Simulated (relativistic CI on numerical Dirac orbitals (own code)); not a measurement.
Radial Dirac CI calculation of Rh3+.

Command:

```sh
python run_levels.py task.json out
```

Input:

```
atom Rh  Z=45  charge=3  electrons=42
nucleus A=103  rms_radius_fm=4.4945
hamiltonian dirac-coulomb  breit=on  qed=on  c_scale=1
orbitals kli  potential=per-configuration
slater_scale 1
correlation none
mixing on
grid step=0.0125 r_max=37.3
scf mixing=0.4 start=green max_iterations=83 tolerance=0.3 node_fill=0.05
configurations
  [Kr] 4d6
end
```

Output:

```
SCF 1: [Kr] 4d6
 iter      energy (Ha)   residual   last orbital (Ha)
    1     -4760.856013   2.42e+00     -3.41320
    2     -4778.375104   8.12e-01     -2.09652
    3     -4780.580925   1.14e-01     -1.64973
orbital energies (Ha): 3p3/2 -18.9622  3d3/2 -12.5865  3d5/2 -12.4050  4s -4.5039  4p1/2 -3.4317  4p3/2 -3.2906  4d3/2 -1.6662  4d5/2 -1.6497
configuration averages (Ha): Dirac-Coulomb, Breit, QED
  4d6                          -4780.580925    3.092359    2.057953
levels: no., configuration, term, J, E (cm-1), weight
   1 4d6                    5D   4                0.0  0.98
   2 4d6                    5D   3             1588.7  0.99
   3 4d6                    5D   2             2508.2  0.98
   4 4d6                    5D   1             3110.2  0.98
   5 4d6                    5D   0             3397.0  0.98
   6 4d6                    3H   6            19337.1  0.97
   7 4d6                    3H   4            19573.4  0.61
   8 4d6                    3H   5            19801.4  0.86
   9 4d6                    3P   2            20441.5  0.95
  10 4d6                    3F   4            22217.5  0.61
  11 4d6                    3F   3            22571.5  0.80
  12 4d6                    3F   2            23311.7  0.97
  13 4d6                    3G   5            24838.6  0.86
  14 4d6                    3P   1            25033.1  0.95
lowest total energy -4775.567112 Ha
end: converged
```

Against the reference input this run has: SCF tolerance 0.3. The reference run ends at -4775.649340 Ha with Breit and QED terms. The iteration limit was 83 against 150. This setting is bad on purpose; its numbers may not be properties of the ion.

With so few configurations and no correlation, terms lie too far apart (by 10 to 50 % or more near neutrality), their order can be wrong, and levels of other configurations are missing.
